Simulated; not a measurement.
Reactions of C2H7NSi (`C=NC[SiH3]`).

Gas-phase electronic energies from the program, PBE0-D4/def2-TZVP geometries. CCSD(T)/CBS adds triple-zeta CCSD(T) − MP2 to the extrapolated MP2 energy (def2 sets, frozen cores). This one scheme is used for every species. DFT in def2-TZVPP. B3LYP here is the variant with VWN-RPA as its local correlation; programs differ in this. def2 core potentials past Kr. For Ga, Ge, Sb, Se outer-core shells are correlated without core-valence functions, which leaves a few kJ/mol of doubt a bond. Scalar relativity is left out up to krypton. Each species was taken in one conformer, which may not be the lowest. Close contacts that the SMILES don't draw, and that count in the energies: Cl···Al 2.48 Å in `[SiH3][CH2][AlH][CH2]Cl`.

| reaction | PBE-D4 (eV) | MP2/CBS(def2) (eV) | B3LYP-D4 (eV) | CCSD(T)/CBS(def2) (eV) |
| --- | --- | --- | --- | --- |
| `C=NC[SiH3]` + `[SH][GaH2]` → `[SiH3]C[S][GaH2]` + `C=N` | 0.00 | -0.08 | 0.00 | -0.06 |
| `C=NC[SiH3]` + `OC(O)[SiH3]` → `OC([SiH3])O[SiH3]` + `C=NC` | -0.83 | -0.98 | -0.99 | -0.96 |
| `C=NC[SiH3]` + H₂ → `C=NC` + SiH₄ | -0.27 | -0.23 | -0.32 | -0.31 |
| `C=NC[SiH3]` + `[AlH2][CH2]Cl` → `[SiH3][CH2][AlH][CH2]Cl` + `C=N` | -0.98 | -1.04 | -0.93 | -1.03 |
| `C=NC[SiH3]` + `N=C[SeH]` → `[SiH3]/N=C\[SeH]` + `C=NC` | -0.55 | -0.61 | -0.61 | -0.56 |
| `C=NC[SiH3]` + `[OH][SbH2]` → `C=NC[O][SbH2]` + SiH₄ | 0.52 | 0.59 | 0.48 | 0.53 |
| `C=NC[SiH3]` → `C=N[SiH2]C` | -0.98 | -1.13 | -1.06 | -1.08 |
| `C=NC[SiH3]` + `N=C(O)[SiH3]` → `N=C([SiH3])O[SiH3]` + `C=NC` | -0.81 | -0.97 | -0.95 | -0.96 |
| `C=NC[SiH3]` + `C=CN[SiH2]Cl` → `C=CN([SiH3])[SiH2]Cl` + `C=NC` | -0.37 | -0.53 | -0.45 | -0.50 |
| `C=NC[SiH3]` + `S[CH2][GeH3]` → `[SiH3]S[CH2][GeH3]` + `C=NC` | -0.67 | -0.72 | -0.66 | -0.68 |

Largest T1 diagnostic: 0.014, for `N=C(O)[SiH3]`.

Wall-clock times of runs on species here (2 to 14 atoms): PBE-D4/def2-TZVPP single point (22 runs), 0.1 to 4.1 s each on 2 to 4 threads, plus one NVIDIA H100 GPU for one of the runs; PBE0-D4/def2-TZVP vibrational analysis (15 runs), 0.15 s to 3.5 min each on 2 to 4 threads. They ran on various AMD EPYC, Arm Neoverse and Intel Xeon processors (where recorded). Some hosts and some GPUs were shared, so the times are rough. The program was a development build.
